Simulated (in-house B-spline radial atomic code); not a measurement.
Response and correlation along the 68-electron series, closed shell [Xe] 4f14; the second-order energy is extrapolated in partial waves. Computed with a B-spline radial code for spherical atoms: relativistic RPA and second-order many-body perturbation theory on Dirac-Hartree-Fock.

For ions that NIST doesn't list, the configuration is carried over from the isoelectronic series.

```csv
ion,Z,dipole polarisability (bohr³),quadrupole polarisability (bohr⁵),ratio of RPA to uncoupled dipole,second order correlation energy (Eh),C6 of two such ions (Eh bohr⁶)
Ac21+,89,0.31083,0.13073,0.8495,-4.9553,0.43799
Th22+,90,0.28444,0.11327,0.85104,-4.9628,0.38218
Pa23+,91,?,?,?,?,?
U24+,92,0.23992,0.085992,0.85407,-4.979,0.29423
Np25+,93,0.22106,0.075302,0.85558,-4.9875,0.25947
Pu26+,94,?,?,?,?,?
Am27+,95,0.18877,0.058277,0.85857,-5.0059,0.2036
Cm28+,96,0.17491,0.051479,0.86006,-5.0153,0.18111
Bk29+,97,0.16233,0.045593,0.86155,-5.0252,0.16152
Cf30+,98,0.15089,0.040478,0.86304,-5.0356,0.14439
Es31+,99,0.14046,0.036019,0.86452,-5.0461,0.12938
Fm32+,100,?,?,?,?,?
Md33+,101,0.12222,0.028705,0.86749,-5.0678,0.10453
No34+,102,0.11422,0.025702,0.86897,-5.0791,0.094243
Lr35+,103,0.10687,0.023057,0.87044,-5.0906,0.085125
Rf36+,104,0.10011,0.02072,0.87192,-5.1026,0.077027
Db37+,105,0.093882,0.018653,0.87339,-5.1149,0.069818
```

Fill in the row of Pa23+.

dipole polarisability (bohr³): 0.26094; quadrupole polarisability (bohr⁵): 0.098517; ratio of RPA to uncoupled dipole: 0.85256; second order correlation energy (Eh): -4.9707; C6 of two such ions (Eh bohr⁶): 0.33475.

Fill in the row of Pu26+.

dipole polarisability (bohr³): 0.20409; quadrupole polarisability (bohr⁵): 0.06615; ratio of RPA to uncoupled dipole: 0.85708; second order correlation energy (Eh): -4.9966; C6 of two such ions (Eh bohr⁶): 0.22951.

Fill in the row of Fm32+.

dipole polarisability (bohr³): 0.13094; quadrupole polarisability (bohr⁵): 0.032121; ratio of RPA to uncoupled dipole: 0.86601; second order correlation energy (Eh): -5.0568; C6 of two such ions (Eh bohr⁶): 0.11617.

How fast does the dipole polarisability fall along the series?

From 0.3108 to 0.09388 bohr³; a fit of its logarithm against log Z from Z = 89 to 105 has slope -7.22.

Cost: 16 timed runs behind this took 10 to 62 s of wall time each (median 19 s), on one thread (processor not recorded).
